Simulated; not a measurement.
Mt I, configuration [Rn] 5f13 6d6.5 7s1.5 7p2 (fractional occupations, a model configuration).

All-electron calculation, Dirac Kohn-Sham, BLYP, spin-unpolarised, spherical densities, finite nucleus; open shells fill j = l - 1/2 first; Fermi nuclear charge, rms radius 6.02 fm (estimated from 0.836 A^(1/3) + 0.57 fm). Program: a radial shooting solver on a logarithmic mesh with Libxc functionals.

Energy parts (hartree):
total: -43950.1112
kinetic: 60898.9534
electron-nucleus: -119970.1359
Hartree: 15787.0645
exchange-correlation: -665.9932

Orbitals (lengths in bohr, moments of r in powers of bohr; <r^-3> diverges for s and p1/2; r(max) is where P^2 peaks):
| orbital | occ. | eigenvalue (hartree) | <r^-3> | <r^2> | r(max) | small-component weight |
|---|---|---|---|---|---|---|
| 1s1/2 | 2 | -6534.240 | - | 0.0001552 | 0.005677 | 1.92e-01 |
| 2s1/2 | 2 | -1310.173 | - | 0.002214 | 0.03651 | 4.71e-02 |
| 2p1/2 | 2 | -1275.170 | - | 0.001442 | 0.02424 | 4.76e-02 |
| 2p3/2 | 4 | -933.4879 | 66690 | 0.002591 | 0.03572 | 3.67e-02 |
| 3s1/2 | 2 | -348.3978 | - | 0.01456 | 0.1047 | 1.65e-02 |
| 3p1/2 | 2 | -331.3401 | - | 0.01276 | 0.09545 | 1.66e-02 |
| 3p3/2 | 4 | -249.2661 | 17880 | 0.01873 | 0.1178 | 1.33e-02 |
| 3d3/2 | 4 | -222.4099 | 3234 | 0.01375 | 0.08922 | 1.32e-02 |
| 3d5/2 | 6 | -207.8997 | 2204 | 0.01528 | 0.09476 | 1.25e-02 |
| 4s1/2 | 2 | -98.02876 | - | 0.06565 | 0.2318 | 6.37e-03 |
| 4p1/2 | 2 | -89.75199 | - | 0.06386 | 0.2262 | 6.30e-03 |
| 4p3/2 | 4 | -66.63333 | 5171 | 0.08822 | 0.2673 | 5.04e-03 |
| 4d3/2 | 4 | -53.68923 | 910.1 | 0.08419 | 0.2533 | 4.81e-03 |
| 4d5/2 | 6 | -49.84654 | 598.6 | 0.09123 | 0.2641 | 4.55e-03 |
| 4f5/2 | 6 | -32.82992 | 161.3 | 0.07901 | 0.2168 | 4.20e-03 |
| 4f7/2 | 8 | -31.71254 | 146.8 | 0.08213 | 0.2213 | 4.09e-03 |
| 5s1/2 | 2 | -24.84557 | - | 0.2568 | 0.4639 | 2.37e-03 |
| 5p1/2 | 2 | -21.20656 | - | 0.2678 | 0.4690 | 2.26e-03 |
| 5p3/2 | 4 | -14.72739 | 1442 | 0.3674 | 0.5472 | 1.76e-03 |
| 5d3/2 | 4 | -9.40754 | 226.9 | 0.4205 | 0.5683 | 1.52e-03 |
| 5d5/2 | 6 | -8.47215 | 146.1 | 0.4569 | 0.5909 | 1.42e-03 |
| 5f5/2 | 6 | -2.28185 | 27.82 | 0.6696 | 0.6462 | 9.90e-04 |
| 5f7/2 | 7 | -2.09611 | 24.83 | 0.7028 | 0.6592 | 9.50e-04 |
| 6s1/2 | 2 | -4.38586 | - | 1.100 | 0.9300 | 6.76e-04 |
| 6p1/2 | 2 | -3.12221 | - | 1.275 | 0.9813 | 5.86e-04 |
| 6p3/2 | 4 | -1.83762 | 266.9 | 1.898 | 1.175 | 3.98e-04 |
| 6d3/2 | 4 | -0.42629 | 24.92 | 3.556 | 1.435 | 2.18e-04 |
| 6d5/2 | 2.5 | -0.32847 | 14.73 | 4.165 | 1.521 | 1.87e-04 |
| 7s1/2 | 1.5 | -0.38322 | - | 7.316 | 2.186 | 1.01e-04 |
| 7p1/2 | 2 | -0.14754 | - | 12.45 | 2.631 | 5.80e-05 |
| 7p3/2 | 0 | -0.06001 | 14.55 | 25.15 | 3.582 | 2.68e-05 |

The highest occupied level is 7p1/2 at -4.015 eV. The electron density at the nucleus is 2.675e+07 e/bohr^3. The density falls to 0.001 e/bohr^3 at r = 4.82 bohr. Summed over all electrons, <r^2> = 91.65 bohr^2, which gives a Langevin (diamagnetic) susceptibility term of -72.6 x 10^-6 cm^3/mol.

Run on one thread of a shared host, so times are rough (Intel(R) Xeon(R) Platinum 8488C): 0.22 s of CPU time, 0.23 s wall, 15 iterations on 2440 mesh points.
